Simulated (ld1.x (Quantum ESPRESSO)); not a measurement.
Logarithmic derivatives: ruthenium (Ru), ultrasoft

ld1.x (Quantum ESPRESSO) 7.5 input, shortened:

```
&input
   title='Ru', zed=44., rel=2, dft='PBE', iswitch=3,
   config='[Kr] 4d7.5 4f-2 5s0.5 5p0', rel_dist='average'
 /
 &inputp
   pseudotype=3, tm=.true., lloc=-1, rcloc=1.20,
   nlcc=.true.,
   which_augfun='PSQ', rmatch_augfun_nc=.true.
 /
7
4S  1  0   2.00   0.00  1.55  1.85  0.0
5S  2  0   0.50   0.00  1.55  1.85  0.0
4P  2  1   6.00   0.00  1.50  1.60  0.0
5P  3  1   0.00   0.00  1.50  1.60  0.0
4D  3  2   7.50   0.00  1.80  2.25  0.0
4D  3  2   0.00   0.55  1.80  2.25  0.0
4F  4  3  -2.00  -0.10  1.55  1.95  0.0
 &test
   configts(1)='4s2 4p6 4d7.5 5s0.5 5p0'
 /
```

Open shells are filled in proportion to 2j + 1 (rel_dist='average').

The phase is arctan(r·u′/u) with u = r·R(r), unwrapped; energies in Ry, scanned from -8 to 5 Ry. A pole is an energy at which the radial function vanishes at the test radius. The pseudo phase is shifted by a multiple of π to meet the all-electron one at the reference energy, and phase errors are pseudo minus all-electron; the curves can meet again beyond the range given. Levels narrower than the energy grid can be missing from the lists of poles. n/a: not evaluated, since a narrow level or a reset projector energy made the automatic matching unsafe.

```csv
channel,radius (bohr),reference energy (Ry),"poles, all-electron","poles, pseudo",unbroken range about the reference energy with phases within 0.05 rad,phase error 1 Ry above the reference energy (rad)
s,2.45,-0.28,"-5.46, 3.16","-5.46, 2.94",below 4.0,-0.004
p1/2,2.45,-0.06,"-3.39, 4.39","-3.39, 4.41",the whole range,+0.000
p3/2,2.45,-0.05,"-3.12, 4.61","-3.12, 4.63",the whole range,+0.000
d3/2,2.45,-0.32,0.19,0.19,n/a,n/a
d5/2,2.45,-0.29,0.23,0.23,n/a,n/a
f5/2,2.45,-0.10,3.73,3.98,below 2.0,+0.001
f7/2,2.45,-0.10,3.74,3.98,below 2.0,+0.001
```

Note: ghost states, extra bound levels that the all-electron valence spectrum of the same l lacks: d5/2 at -18.2 eV, d3/2 at -13.9 eV. A true bound ghost makes a file unfit for plane-wave use.

Phases in the f7/2 channel:

```json
{"E (Ry)": "-8.00", "all-electron": "1.437", "pseudo": "1.437"}
{"E (Ry)": "-7.76", "all-electron": "1.435", "pseudo": "1.435"}
{"E (Ry)": "-7.52", "all-electron": "1.433", "pseudo": "1.433"}
{"E (Ry)": "-7.28", "all-electron": "1.431", "pseudo": "1.431"}
{"E (Ry)": "-7.04", "all-electron": "1.429", "pseudo": "1.429"}
{"E (Ry)": "-6.80", "all-electron": "1.427", "pseudo": "1.427"}
{"E (Ry)": "-6.56", "all-electron": "1.425", "pseudo": "1.425"}
{"E (Ry)": "-6.32", "all-electron": "1.423", "pseudo": "1.423"}
{"E (Ry)": "-6.08", "all-electron": "1.420", "pseudo": "1.420"}
{"E (Ry)": "-5.84", "all-electron": "1.418", "pseudo": "1.418"}
{"E (Ry)": "-5.60", "all-electron": "1.415", "pseudo": "1.415"}
{"E (Ry)": "-5.36", "all-electron": "1.412", "pseudo": "1.412"}
{"E (Ry)": "-5.12", "all-electron": "1.409", "pseudo": "1.409"}
{"E (Ry)": "-4.88", "all-electron": "1.406", "pseudo": "1.406"}
{"E (Ry)": "-4.64", "all-electron": "1.403", "pseudo": "1.403"}
{"E (Ry)": "-4.40", "all-electron": "1.399", "pseudo": "1.399"}
{"E (Ry)": "-4.16", "all-electron": "1.396", "pseudo": "1.396"}
{"E (Ry)": "-3.92", "all-electron": "1.392", "pseudo": "1.392"}
{"E (Ry)": "-3.68", "all-electron": "1.388", "pseudo": "1.388"}
{"E (Ry)": "-3.44", "all-electron": "1.383", "pseudo": "1.383"}
{"E (Ry)": "-3.20", "all-electron": "1.378", "pseudo": "1.378"}
{"E (Ry)": "-2.96", "all-electron": "1.373", "pseudo": "1.373"}
{"E (Ry)": "-2.72", "all-electron": "1.367", "pseudo": "1.367"}
{"E (Ry)": "-2.48", "all-electron": "1.361", "pseudo": "1.361"}
{"E (Ry)": "-2.24", "all-electron": "1.354", "pseudo": "1.354"}
{"E (Ry)": "-2.00", "all-electron": "1.347", "pseudo": "1.347"}
{"E (Ry)": "-1.76", "all-electron": "1.339", "pseudo": "1.339"}
{"E (Ry)": "-1.52", "all-electron": "1.329", "pseudo": "1.329"}
{"E (Ry)": "-1.28", "all-electron": "1.319", "pseudo": "1.319"}
{"E (Ry)": "-1.04", "all-electron": "1.307", "pseudo": "1.307"}
{"E (Ry)": "-0.80", "all-electron": "1.293", "pseudo": "1.293"}
{"E (Ry)": "-0.56", "all-electron": "1.278", "pseudo": "1.278"}
{"E (Ry)": "-0.32", "all-electron": "1.259", "pseudo": "1.259"}
{"E (Ry)": "-0.08", "all-electron": "1.237", "pseudo": "1.237"}
{"E (Ry)": "0.16", "all-electron": "1.209", "pseudo": "1.209"}
{"E (Ry)": "0.40", "all-electron": "1.175", "pseudo": "1.175"}
{"E (Ry)": "0.64", "all-electron": "1.130", "pseudo": "1.130"}
{"E (Ry)": "0.88", "all-electron": "1.069", "pseudo": "1.070"}
{"E (Ry)": "1.12", "all-electron": "0.982", "pseudo": "0.984"}
{"E (Ry)": "1.36", "all-electron": "0.848", "pseudo": "0.852"}
{"E (Ry)": "1.60", "all-electron": "0.623", "pseudo": "0.634"}
{"E (Ry)": "1.84", "all-electron": "0.233", "pseudo": "0.263"}
{"E (Ry)": "2.08", "all-electron": "-0.327", "pseudo": "-0.274"}
{"E (Ry)": "2.32", "all-electron": "-0.812", "pseudo": "-0.759"}
{"E (Ry)": "2.56", "all-electron": "-1.106", "pseudo": "-1.062"}
{"E (Ry)": "2.80", "all-electron": "-1.278", "pseudo": "-1.240"}
{"E (Ry)": "3.04", "all-electron": "-1.389", "pseudo": "-1.353"}
{"E (Ry)": "3.28", "all-electron": "-1.467", "pseudo": "-1.431"}
{"E (Ry)": "3.52", "all-electron": "-1.526", "pseudo": "-1.489"}
{"E (Ry)": "3.76", "all-electron": "-1.575", "pseudo": "-1.535"}
{"E (Ry)": "4.00", "all-electron": "-1.619", "pseudo": "-1.573"}
{"E (Ry)": "4.24", "all-electron": "-1.661", "pseudo": "-1.607"}
{"E (Ry)": "4.48", "all-electron": "-1.704", "pseudo": "-1.638"}
{"E (Ry)": "4.72", "all-electron": "-1.751", "pseudo": "-1.668"}
{"E (Ry)": "4.96", "all-electron": "-1.807", "pseudo": "-1.698"}
```

Time and hardware: the calculation behind this took 3 s of wall time on one thread (processor not recorded).
